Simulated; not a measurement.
Reactions of `[SiH3]C1=C[SiH2]O1`.

Calculated with an electronic-structure code (gas phase, PBE0-D4/def2-TZVP geometries, no zero-point term in ΔE). CCSD(T)/CBS adds triple-zeta CCSD(T) − MP2 to the extrapolated MP2 energy (def2 sets, frozen cores). This one scheme is used for every species. For Ge outer-core shells are correlated without core-valence functions, which leaves a few kJ/mol of doubt a bond. Scalar relativity is left out up to krypton. Each species was taken in one conformer, which may not be the lowest.

Q: Order these by ΔE at CCSD(T)/CBS, lowest first. (An estimate is asked.)
A. `[SiH3]C1=C[SiH2]O1` + NH₃ → `NC1=C[SiH2]O1` + SiH₄
B. `[SiH3]C1=C[SiH2]O1` + `NBO` → `OBN[SiH3]` + `C1=C[SiH2]O1`
C. `[SiH3]C1=C[SiH2]O1` + `[CH3][GeH2][Cl]` → `[SiH3][CH2][GeH2][Cl]` + `C1=C[SiH2]O1`
D. `[SiH3]C1=C[SiH2]O1` + `[OH][GeH2][F]` → `[F][GeH2][O][SiH3]` + `C1=C[SiH2]O1`

A: D (-23.3 kcal/mol), B (-10.6 kcal/mol), C (-0.2 kcal/mol), A (+2.6 kcal/mol).

Largest T1 diagnostic: 0.014, for `C1=C[SiH2]O1`.

Wall-clock times of runs on species here: PBE0-D4/def2-TZVP vibrational analysis (10 runs), 7.5 s to 2.8 min each. They ran on 2 to 4 threads of various AMD EPYC, Arm Neoverse and Intel Xeon processors (where recorded). Some shared hosts; development build.
